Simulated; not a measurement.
Basis sets compared for RuCp(C5H4tBu) (C14H18Ru). Total charge 0; singlet. Geometry r2SCAN-D4/def2-SVP. The program on 2 threads of AMD EPYC 7R13 on a shared host and a share (18 GiB) of an NVIDIA H100 80GB HBM3; times are rough, and most runs start from earlier orbitals.

Cartesian coordinates in Å:
```
C -2.1191 2.3239 -1.4397
C -2.3352 0.9088 -1.5546
C -1.1998 0.3399 -2.2253
C -0.2791 1.4022 -2.5191
C -0.8485 2.6288 -2.0352
C 0.4752 -0.1446 0.9464
C 0.8091 -1.6069 0.7122
C 1.6639 -1.7714 -0.5517
C -0.4732 -2.4358 0.5646
C 1.6042 -2.1103 1.9333
C -0.6942 0.3748 1.6123
C -0.5546 1.7968 1.7449
C 0.7032 2.1721 1.1664
C 1.3365 0.9809 0.6778
Ru -0.5482 1.2685 -0.3615
H -2.8042 3.0423 -0.9869
H -3.2155 0.3641 -1.2093
H -1.0715 -0.7114 -2.4878
H 0.6774 1.2987 -3.0341
H -0.3986 3.6197 -2.1146
H 1.8901 -2.8368 -0.7229
H 2.6250 -1.2394 -0.4654
H 1.1349 -1.3764 -1.4335
H -1.0792 -2.4144 1.4845
H -1.0933 -2.0519 -0.2615
H -0.2250 -3.4896 0.3577
H 2.5361 -1.5358 2.0603
H 1.8696 -3.1740 1.8130
H 1.0145 -2.0053 2.8582
H -1.5447 -0.2106 1.9621
H -1.2756 2.4714 2.2081
H 1.1089 3.1829 1.1112
H 2.3106 0.9391 0.1898
```

In the def2 sets Ru takes a core potential; there is no spin–orbit coupling. Single mean-field runs in def2-TZVP are fitted with def2-universal-jkfit. Another isomer (singlet) lies 0.33 eV lower at PBE0-D4/def2-TZVP; other spin states weren't run for this one.

Binding counts from free atoms (C triplet, Ru quintet, H doublet) in the same basis, without a counterpoise term.

```
           level  functions  energy (Eh)  HOMO (eV)  LUMO (eV)  binding per atom (eV)  wall time
 PBE-D4/def2-SVP        317    -638.2478      -4.57      -0.57                   4.92      2.7 s
PBE0-D4/def2-SVP        317    -638.2797      -5.90       0.55                   4.83      2.7 s
```

(1) Estimate the rows for PBE-D4/def2-TZVP (with forces), PBE0-D4/def2-TZVP.

## Answers

(1) 
```tsv
level	functions	energy (Eh)	HOMO (eV)	LUMO (eV)	binding per atom (eV)	wall time
PBE-D4/def2-TZVP (with forces)	582	-638.8505	-4.62	-0.67	4.86	5.5 s
PBE0-D4/def2-TZVP	582	-638.8738	-5.95	0.47	4.77	4.3 s
```
